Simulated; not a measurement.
`C[Si](O)(Br)O[SiH3]` + NH₃ → `C[Si](N)(O)Br` + silanol  (ligand exchange at the Si–O bond)

Computed with an electronic-structure code on PBE0-D4/def2-TZVP structures; ΔE is electronic, products minus reactants. CBS: MP2 limit from def2 TZ/QZ plus the TZ coupled-cluster correction, frozen cores. This one scheme is used for every species. DFT in def2-TZVPP. For Br outer-core shells are correlated without core-valence functions, which leaves a few kJ/mol of doubt a bond. Scalar relativity is left out up to krypton. One conformer a species, not always the lowest.

CCSD(T)/CBS gives +68.4 kJ/mol.

**Question.** Another level gave +67.4 kJ/mol. Which?
A. PBE0/def2-TZVPP
B. MP2/def2-TZVPP
C. HF/def2-TZVPP
D. PBE0-D4/def2-TZVPP

**Answer.** B. MP2/def2-TZVPP 67.4, PBE0 58.5, HF/def2-TZVPP 71.7, PBE0-D4 62.6 kJ/mol.

Largest T1 diagnostic among the species: 0.011.

From PBE to PBE0 (25 % exact exchange), in def2-TZVPP and without D4, ΔE moves by +3.0 kJ/mol. The D4 term adds +6.7 kJ/mol with B3LYP and +4.1 kJ/mol with PBE0; it sums over pairs of atoms, weighted by their polarisabilities, and B3LYP, whose exchange is more repulsive, gets the larger term. In def2-TZVPP, CCSD(T) changes the Hartree–Fock value by −3.3 kJ/mol (the triples alone add −0.4 kJ/mol) and MP2 changes it by −4.3 kJ/mol.

B3LYP here is the variant with VWN-RPA as its local correlation; programs differ in this.

CCSD(T)/CBS has its own doubt, a few kJ/mol and more with outer-core shells, so smaller differences from it don't rank the levels.

Wall times of runs on species here (4 to 13 atoms): PBE0-D4/def2-TZVPP single point (4 runs), 0.46 to 14 s each on 2 threads, plus one NVIDIA H100 GPU for one of the runs; PBE0-D4/def2-TZVP vibrational analysis (2 runs), 7.5 to 22 s each on 2 threads. The processor was AMD EPYC 7R13 (where recorded). Some hosts and some GPUs were shared, and the program was a development build.
